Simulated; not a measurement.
`[SiH]N([SiH3])[SiH3]` + `C[O][Mg][NH2]` → `CO[SiH]` + `[NH2][Mg][N]([SiH3])[SiH3]`  (redistribution)

Computed with an electronic-structure code on PBE0-D4/def2-TZVP structures; ΔE is electronic, products minus reactants. CCSD(T)/CBS is the MP2 limit (def2-TZVPP, def2-QZVPP) plus CCSD(T) − MP2 in def2-TZVPP, frozen cores. This one scheme is used for every species. For Mg outer-core shells are correlated without core-valence functions, which leaves a few kJ/mol of doubt a bond. Each species was taken in one conformer, which may not be the lowest.

| species | CCSD(T)/CBS(def2) energy (Eh) |
| --- | --- |
| `[SiH]N([SiH3])[SiH3]` | -926.15926 |
| `C[O][Mg][NH2]` | -370.88299 |
| `CO[SiH]` | -404.67988 |
| `[NH2][Mg][N]([SiH3])[SiH3]` | -892.36473 |

Problem. Work out ΔE.

Solution. ΔE = (-404.67988) + (-892.36473) − (-926.15926) − (-370.88299) = -0.00236 Eh = -6.2 kJ/mol.

Largest T1 diagnostic among the species: 0.015.

Leaving LDA and LC-ωPBE aside and taking each functional with its dispersion term where it has one, the values, not all of them listed here, spread over 10.9 kJ/mol, from B97M-V to BHLYP-D4. LDA lies +3.6 kJ/mol from PBE without D4. At CCSD(T), def2-SVP lies +19.2 kJ/mol from the extrapolated value and def2-TZVPP −0.7 kJ/mol. The D4 term adds +4.1 kJ/mol with B3LYP and +1.9 kJ/mol with PBE0; it sums over pairs of atoms, weighted by their polarisabilities, and B3LYP, whose exchange is more repulsive, gets the larger term.

B3LYP here is the variant with VWN-RPA as its local correlation; programs differ in this.

Wall times of runs on species here (7 to 13 atoms): BHLYP-D4/def2-TZVPP single point (4 runs), 1.4 to 20 s each on 2 to 4 threads; PBE0-D4/def2-TZVP vibrational analysis (4 runs), 39 s to 4.4 min each on 2 to 4 threads, plus one NVIDIA H100 GPU for 2 of the runs. They ran on AMD EPYC 7R13 or Arm Neoverse N1 (where recorded). Some hosts and some GPUs were shared, so the times are rough. The program was a development build.
